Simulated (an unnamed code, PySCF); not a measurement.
This unnamed-code input computes a PBE0/def2-TZVPD energy:

Unnamed-code input:
```yaml
crystal:
  periodic: [false, false, false]
  atoms:
    - {symbol: Br, position_ang: [0.45647256, 0.12021248, 0.60563609]}
    - {symbol: H, position_ang: [-0.45395635, -0.03537001, -0.50943068]}
    - {symbol: O, position_ang: [-1.56158892, -0.33487649, -1.98762557]}
    - {symbol: H, position_ang: [-1.95477863, -1.21478797, -1.96895628]}
    - {symbol: H, position_ang: [-1.07509338, -0.27826687, -2.81787152]}
basis:
  gaussian:
    orbitals: def2-TZVPD
hamiltonian:
  xc: {name: PBE0}
output: {forces: true}
```

Question: Write an input for the same energy in PySCF and say what it gives.

Answer: 
```python
from pyscf import gto, scf, dft

mol = gto.M(
    atom='''
    Br    0.45647256    0.12021248    0.60563609
    H    -0.45395635   -0.03537001   -0.50943068
    O    -1.56158892   -0.33487649   -1.98762557
    H    -1.95477863   -1.21478797   -1.96895628
    H    -1.07509338   -0.27826687   -2.81787152
    ''',
    basis='def2-tzvpd',
    charge=0,
    spin=0,
    verbose=4,
)

mf = dft.RKS(mol, xc='pbe0').density_fit(auxbasis='def2-universal-jkfit')
mf.grids.level = 3
mf.conv_tol = 1e-9
mf.max_cycle = 100
mf.max_memory = 1500
mf.kernel()
if not mf.converged:
    mf = mf.newton()
    mf.kernel(mf.make_rdm1())
mf.analyze()
```
It gives -2650.84803 Eh, and the unnamed code -2650.84797 Eh, a difference of 0.06 mEh, from the treatment of integrals and grids.
